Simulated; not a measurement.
Q: Lv, 116 electrons, occupied as [Rn] 5f14 6d10 7s2 7p4 (a chosen configuration; the ground configuration is not known). Method: Dirac Kohn-Sham, AM05, spin-unpolarised, spherical densities, finite nucleus; open shells are shared between the two j in proportion to 2j + 1; Fermi nuclear charge, rms radius 6.12 fm (estimated from 0.836 A^(1/3) + 0.57 fm); computed with a radial shooting solver on a logarithmic mesh with Libxc functionals.

Spin-orbit splittings of the eigenvalues, e(l+1/2) - e(l-1/2), with zeta = 2 splitting/(2l+1) and mean radii in bohr:

shell  occ.  splitting (eV)  zeta (eV)  <r> j=l-1/2  <r> j=l+1/2
2p        6           13300       8868      0.02866      0.04281
3p        6            3236       2158      0.09196       0.1172
3d       10           526.3      210.5      0.09965       0.1063
4p        6           933.4      622.3       0.2097       0.2554
4d       10           144.4      57.76       0.2463       0.2581
4f       14               ?          ?       0.2369       0.2423
5p        6           275.3      183.5       0.4269       0.5147
5d       10           37.88      15.15       0.5397       0.5648
5f       14           8.542      2.441       0.6347       0.6496
6p        6           62.91      41.94       0.8901        1.108
6d       10           5.608      2.243        1.360        1.454
7p        4           6.479      4.319        2.337        3.346

Estimate the 4f splitting.

A: 43.00 eV (zeta = 12.29 eV).

The run behind this needed 0.29 s of wall time on one thread (processor not recorded).
